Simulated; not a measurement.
`[GeH3][CH]1[SiH2][SiH2]1` + `CC=N` → `C/C=[N]\[GeH3]` + `C1[SiH2][SiH2]1`  (ligand exchange at a Ge–C bond)

Calculated with an electronic-structure code (gas phase, PBE0-D4/def2-TZVP geometries, no zero-point term in ΔE). CCSD(T)/CBS adds triple-zeta CCSD(T) − MP2 to the extrapolated MP2 energy (def2 sets, frozen cores). DFT in def2-TZVPP. B3LYP here is the variant with VWN-RPA as its local correlation; programs differ in this. For Ge outer-core shells are correlated without core-valence functions, which leaves a few kJ/mol of doubt a bond. Scalar relativity is left out up to krypton. Each species was taken in one conformer, which may not be the lowest.

`[GeH3][CH]1[SiH2][SiH2]1`:

Cartesian coordinates in Å:
```
Ge -0.253 1.512 -0.927
C -0.107 -0.380 -0.519
Si -0.872 -1.002 1.101
Si 1.314 -0.942 0.602
H 0.782 1.921 -1.992
H -1.666 1.851 -1.438
H 0.014 2.317 0.358
H -0.292 -0.989 -1.403
H -1.638 -2.268 1.019
H -1.540 0.022 1.938
H 2.226 0.125 1.080
H 2.034 -2.167 0.182
```

`CC=N`:

```xyz
8

C    -0.756   -0.251   -0.195
C     0.680   -0.206    0.211
N     1.419    0.811    0.338
H    -1.356   -0.724    0.588
H    -1.150    0.748   -0.390
H    -0.876   -0.863   -1.094
H     1.141   -1.177    0.422
H     0.898    1.663    0.120
```

`C/C=[N]\[GeH3]`:

Cartesian coordinates in Å:
```
C 0.014 -1.362 0.660
C 1.028 -0.263 0.606
N 0.968 0.861 0.039
Ge -0.520 1.427 -0.928
H 0.440 -2.278 0.238
H -0.234 -1.585 1.702
H -0.903 -1.120 0.122
H 1.957 -0.494 1.151
H -1.766 1.517 -0.023
H -0.817 0.478 -2.106
H -0.166 2.820 -1.462
```

`C1[SiH2][SiH2]1`:

Z-matrix (Å, degrees):
```
C
Si 1 1.897
Si 1 1.897 2 72.6
H 1 1.088 2 117.1 3 112.0
H 1 1.088 2 117.1 3 -112.1
H 2 1.482 1 116.2 3 -111.6
H 2 1.482 1 116.2 3 111.6
H 3 1.482 1 116.2 2 111.6
H 3 1.482 1 116.2 2 -111.6
```

Is it downhill or uphill in electronic energy at CCSD(T)/CBS, and by how much? (Best estimate.)

Computed: Uphill: ΔE = +0.21 eV.

What do these levels give: r2SCAN, B3LYP, MP2/def2-TZVPP, HF/def2-QZVPP, MP2/def2-QZVPP, HF/CBS(def2)? (An estimate is asked.)

The calculation gave: r2SCAN 0.13, B3LYP 0.08, MP2/def2-TZVPP 0.22, HF/def2-QZVPP 0.10, MP2/def2-QZVPP 0.22, HF/CBS(def2) 0.10 eV.

Largest T1 diagnostic among the species: 0.013.

The D4 term adds +0.04 eV with B3LYP and +0.02 eV with PBE0; it sums over pairs of atoms, weighted by their polarisabilities, and B3LYP, whose exchange is more repulsive, gets the larger term. From PBE to PBE0 (25 % exact exchange), in def2-TZVPP and without D4, ΔE moves by +0.03 eV. In def2-TZVPP, CCSD(T) changes the Hartree–Fock value by +0.10 eV (the triples alone add +0.01 eV) and MP2 changes it by +0.11 eV.

Wall-clock times of runs on species here (8 to 12 atoms): PBE0-D4/def2-TZVPP single point (4 runs), 1.1 to 3.3 s each on 2 to 4 threads; PBE0-D4/def2-TZVP relaxation (4 runs), 17 s to 2.1 min each on 2 to 4 threads; MP2/def2-QZVPP single point (4 runs), 6.5 to 29 s each on 2 to 4 threads; PBE0-D4/def2-TZVP vibrational analysis (2 runs), 29 to 73 s each on 2 threads; CCSD(T)/def2-TZVPP single point (4 runs), 12 s to 3 min each on 2 to 4 threads. They ran on various AMD EPYC, Arm Neoverse and Intel Xeon processors (where recorded). Some hosts were shared, so the times are rough. The program was a development build.
